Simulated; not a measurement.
Ionisation ladder of strontium, from Sr I to Sr VIII. Each ion is in the ground configuration listed by NIST, and IE = E(next ion) - E(this ion). All-electron calculation, scalar-relativistic Kohn-Sham, PBEsol, spin-polarised, spherical densities, point nucleus; open shells are filled with parallel spins first (spin-orbit coupling, left out, can overturn this in heavy ions). Program: a radial shooting solver on a logarithmic mesh with Libxc functionals.

species      configuration  IE, Delta-SCF (eV)  -e(HOMO) (eV)     HOMO  IE, NIST (eV)       kind  error (eV)
Sr I              [Kr] 5s2               5.666          3.536       5s          5.695       exp.      -0.029
Sr II             [Kr] 5s1              11.125          8.717    5s up         11.030       exp.      +0.095
Sr III                [Kr]              42.993         36.506       4p         42.884       exp.      +0.109
Sr IV    [Ar] 3d10 4s2 4p5              56.379         49.607  4p down         56.280  semi-emp.      +0.099
Sr V     [Ar] 3d10 4s2 4p4              70.153         63.242  4p down             71  semi-emp.      -0.547
Sr VI    [Ar] 3d10 4s2 4p3              89.164         81.474    4p up             88     theory      +1.164
Sr VII   [Ar] 3d10 4s2 4p2              104.82         96.958    4p up            104     theory        +0.8
Sr VIII  [Ar] 3d10 4s2 4p1              120.64         112.75    4p up          121.2  semi-emp.        -0.6

Reference values: NIST Atomic Spectra Database (exp. = measured, semi-emp. = semi-empirical, theory = theoretical value adopted there). Errors are taken from the NIST values before rounding. The ionisation energy per charge of the ion left behind rises most, in proportion, at Sr III ([Kr]), from 5.562 to 14.331 eV. Against the entries that are not theoretical the mean signed error is -0.1 % and the largest +0.9 %. Open shells are spherical and high-spin; term and fine-structure splittings are not resolved.

Cost: 9 timed runs behind this took 0.14 to 2.9 s of wall time each (median 0.16 s), on one thread (processor not recorded).
